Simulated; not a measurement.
Basis sets compared for CoCp(1,7-C2B9H11) (C7H16B9Co). Total charge 0; singlet. Geometry r2SCAN-D4/def2-SVP. The program on 2 threads of AMD EPYC 7R13 on a shared host and a share (18 GiB) of an NVIDIA H100 80GB HBM3; times are rough, and most runs start from earlier orbitals.

```xyz
33

B     1.503   -1.201   -1.978
B    -0.159   -0.622   -2.275
B     1.149    0.548   -1.992
B     1.591   -1.714   -0.263
B    -0.436    0.783   -1.221
B     2.236   -0.130   -0.770
B    -0.020   -1.475    0.465
B     1.321   -0.275    0.755
B     0.122   -2.021   -1.228
C    -0.983    0.416    2.777
C    -2.174    0.186    2.022
C    -2.415    1.337    1.202
C    -1.366    2.268    1.434
C    -0.473    1.695    2.398
C     1.024    0.984   -0.353
C    -0.955   -0.787   -0.782
Co   -0.590    0.473    0.769
H    -0.508   -0.290    3.457
H    -2.768   -0.728    2.035
H    -3.221    1.449    0.476
H    -1.227    3.218    0.917
H     0.460    2.137    2.749
H     1.369    1.997   -0.130
H    -2.017   -1.033   -0.863
H     2.152   -1.717   -2.846
H    -0.788   -0.711   -3.292
H     1.526    1.359   -2.791
H     2.308   -2.605    0.106
H    -1.153    1.673   -1.590
H     3.385    0.211   -0.720
H    -0.491   -2.239    1.266
H     1.913   -0.088    1.787
H    -0.314   -3.100   -1.521
```

Single mean-field runs in def2-TZVP are fitted with def2-universal-jkfit. The restricted singlet is unstable towards broken spin symmetry in Hartree–Fock (as tested in another run); at PBE-D4/def2-SVP, PBE-D4/def2-TZVP, PBE0-D4/def2-SVP, PBE0-D4/def2-TZVP this wasn't settled. No other spin state of charge 0 was run.

Binding counts from free atoms (B doublet, C triplet, Co quartet, H doublet) in the same basis, without a counterpoise term.

```csv
level,functions,energy (Eh),HOMO (eV),LUMO (eV),binding per atom (eV),wall time
PBE-D4/def2-SVP,335,-1881.6217,-6.12,-3.57,4.86,6.5 s
PBE0-D4/def2-SVP,335,-1881.6858,-7.77,-2.38,4.75,4.2 s
```

Question: Estimate the rows for PBE-D4/def2-TZVP (with forces), PBE0-D4/def2-TZVP.

Answer: 
```tsv
level	functions	energy (Eh)	HOMO (eV)	LUMO (eV)	binding per atom (eV)	wall time
PBE-D4/def2-TZVP (with forces)	637	-1882.3164	-6.14	-3.59	4.76	9 s
PBE0-D4/def2-TZVP	637	-1882.3674	-7.75	-2.36	4.67	8 s
```
